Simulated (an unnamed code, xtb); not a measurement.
PBE-D3(BJ) against CCSD(T) for CH2Cl, multiplicity 2. Each level is taken at its own relaxed geometries (xtb for GFN1-xTB, GFN2-xTB; the unnamed code for the rest; where no basis is named, def2-TZVP; correlated levels with the program's default frozen cores; DFT functionals carry a dispersion term only where D3 is named).

The structure compared is the lowest at CCSD(T) among those that both levels reach and that pass the checks made (modes over 15 cm⁻¹, clear bonding, no singlet with degenerate open orbitals and, where defined, T1 under 0.022 for singlets or 0.03 for open shells and <S²> within 0.1 of the pure value). Its geometry at CCSD(T):

```xyz
4

C      0.0844     0.1463     0.0361
H      1.1565     0.0955     0.1474
H     -0.4956     1.0493     0.1474
Cl    -0.7453    -1.2910    -0.3310
```
Charge 0, spin multiplicity 2.

```json
[
 {"quantity": "mean Cl–C bond (Å)", "GFN1-xTB": "1.680", "GFN2-xTB": "1.676", "HF": "1.709", "LDA/6-31G*": "1.690", "PBE-D3(BJ)": "1.695", "CCSD(T)": "1.700", "PBE-D3(BJ) − CCSD(T)": "-0.004"},
 {"quantity": "mean C–H bond (Å)", "GFN1-xTB": "1.076", "GFN2-xTB": "1.070", "HF": "1.069", "LDA/6-31G*": "1.092", "PBE-D3(BJ)": "1.086", "CCSD(T)": "1.079", "PBE-D3(BJ) − CCSD(T)": "+0.007"},
 {"quantity": "highest mode (cm⁻¹)", "GFN1-xTB": "3208", "GFN2-xTB": "3197", "HF": "3446", "LDA/6-31G*": "3263", "PBE-D3(BJ)": "3249", "CCSD(T)": "3325", "PBE-D3(BJ) − CCSD(T)": "-76"},
 {"quantity": "harmonic zero-point energy (kcal/mol)", "GFN1-xTB": "13.74", "GFN2-xTB": "13.67", "HF": "15.20", "LDA/6-31G*": "14.11", "PBE-D3(BJ)": "13.95", "CCSD(T)": "14.14", "PBE-D3(BJ) − CCSD(T)": "-0.18"}
]
```

The ab initio and DFT runs are unrestricted. Only some starts were tried; other isomers or loose complexes may lie lower. Modes are matched by rank, not by symmetry. 

CCSD(T) is a level with limits of its own, so these are differences from it and not errors. Differences are taken before rounding.
Like structures have the same bonds, angles within 12° and torsions within 30°; open shells and d-metal species must also agree within 0.045 Å and 12 % in the top mode, and such a diatomic may not be both longer by over 0.015 Å and stiffer by over 3 % at one level, to screen out the grossest mismatches of electronic state.
GFN1-xTB, GFN2-xTB: This xTB method has no spin polarisation; the multiplicity only sets the occupations.
Bonds are judged by distance (1.2 times the sum of covalent radii, 1.32 for bridging hydrogen, 1.5 where pieces are held stiffly; atoms across a flat four-ring of two O, N, S or halogen bridges, and doubly bridged s-block atoms, are not joined).
